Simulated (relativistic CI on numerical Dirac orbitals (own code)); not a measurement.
**Electric-dipole lines of Md LXIII**

These numbers are calculated, not measured: Dirac-Coulomb-Breit CI, KLI orbitals optimised for each configuration, a model potential for QED, unscaled Slater integrals (own radial code, finite nucleus).

CI space (outside the closed core [Ar] 3d10): 4s2.4p6.4d3, 4s2.4p6.4d2.4f, 4s2.4p5.4d4, 4s.4p6.4d4, 4s.4p6.4d3.4f, 4s2.4p6.4d.4f.5s, 4s2.4p6.4d2.5s, 4s2.4p6.4d2.5p, 4s2.4p6.4d2.5d, 4s2.4p5.4d3.5s, 4s2.4p6.4d.4f2, 4s2.4p6.4f3, 4s.4p6.4d.4f3, 4s2.4p6.4f2.5s, 4s2.4p6.4f2.5p, 4s2.4p6.4d.5s2, 4s2.4p6.4f.5s2, 4s.4p6.4d.4f.5s2, 4s2.4p6.5s2.5p. Double excitations out of closed p, d and f shells are left out; levels of such configurations are missing from the list, as are those of other unlisted configurations, and high levels can miss mixing partners. These lack a partner that the ground configuration has and come out too high: 4s2.4p6.4d2.5d, 4s2.4p5.4d3.5s.

```csv
λ vac (nm),Lower,Upper,A (s⁻¹),gf,Branching (%)
2.7567,4s2.4p6.4d3 2D_3/2 [1],4s2.4p6.4d2.4f 2F°_5/2 [53],7.97e+12,5.45e+00,99.9
2.7618,4s2.4p6.4d3 4F_5/2 [2],4s2.4p6.4d2.4f 4G°_7/2 [126],2.32e+12,2.13e+00,44.7
2.7657,4s2.4p6.4d3 4F_5/2 [2],4s2.4p6.4d2.4f 4G°_5/2 [124],4.84e+12,3.33e+00,61.1
2.7691,4s2.4p6.4d3 4P_3/2 [3],4s2.4p6.4d2.4f 4D°_3/2 [130],4.44e+12,2.04e+00,61.6
2.7821,4s2.4p6.4d3 2G_7/2 [6],4s2.4p6.4d2.4f 2G°_9/2 [133],2.82e+12,3.27e+00,66.8
2.7861,4s2.4p6.4d3 4P_3/2 [3],4s2.4p6.4d2.4f 4G°_5/2 [124],2.96e+12,2.07e+00,37.4
2.7879,4s2.4p6.4d3 2D_3/2 [1],4s2.4p6.4d2.4f 2D°_3/2 [47],6.97e+12,3.25e+00,99.9
2.8055,4s2.4p6.4d3 2G_7/2 [6],4s2.4p6.4d2.4f 4G°_7/2 [126],2.72e+12,2.57e+00,52.4
2.8065,4s2.4p6.4d3 2H_9/2 [5],4s2.4p6.4d2.4f 2I°_11/2 [125],5.54e+12,7.85e+00,99.5
2.8340,4s2.4p6.4d3 2D_5/2 [7],4s2.4p6.4d2.4f 2D°_5/2 [140],5.34e+12,3.86e+00,75.6
2.8413,4s2.4p6.4d3 4F_7/2 [8],4s2.4p6.4d2.4f 4G°_9/2 [187],2.45e+12,2.97e+00,39.6
2.8572,4s2.4p6.4d3 2D_5/2 [7],4s2.4p6.4d2.4f 2F°_7/2 [136],3.95e+12,3.87e+00,73.2
2.8650,4s2.4p6.4d3 4F_9/2 [9],4s2.4p6.4d2.4f 4G°_9/2 [187],3.17e+12,3.90e+00,51.2
2.8659,4s2.4p6.4d3 4F_9/2 [9],4s2.4p6.4d2.4f 2H°_11/2 [186],2.78e+12,4.11e+00,51.4
2.9015,4s2.4p6.4d3 2H_11/2 [13],4s2.4p6.4d2.4f 2I°_13/2 [188],3.40e+12,6.00e+00,100.0
2.9070,4s2.4p6.4d3 2H_11/2 [13],4s2.4p6.4d2.4f 2H°_11/2 [186],2.61e+12,3.97e+00,48.2
2.9316,4s2.4p6.4d3 2H_9/2 [5],4s2.4p6.4d2.4f 2G°_9/2 [106],2.55e+12,3.28e+00,68.6
3.0777,4s2.4p6.4d3 2H_11/2 [13],4s2.4p5.4d4 2G°_9/2 [179],3.58e+12,5.09e+00,86.4
3.0933,4s2.4p6.4d3 4F_9/2 [9],4s2.4p5.4d4 4D°_7/2 [176],2.95e+12,3.39e+00,73.5
3.1380,4s2.4p6.4d3 2H_9/2 [5],4s2.4p5.4d4 2F°_7/2 [92],1.91e+12,2.26e+00,70.8
```

Terms are leading LS components. Brackets give the number of a level in order of energy, since labels repeat. The list gives strong lines, with weight on those to low levels, without lines whose two gauges differ by over a factor of 2.5, among the lowest 200 of 2172 levels, so that lines to higher ones, which can be the strongest, are missing. Levels whose partners in the same complex of configurations lie outside the list can be far off, and so can their lines. Rates are taken at the computed energies, electric ones in the length gauge.

At this charge energies of transitions that change n are usually good to better than 1 %, and those within a shell (Δn = 0) to a few per cent.

LS names give the leading component of a level, which can be under half, so a name can repeat, a term be missing and a line seem to break the LS rules.

The calculation behind this took 2.8 s (wall time) on one thread of Arm Neoverse N1. The host was shared with other jobs.
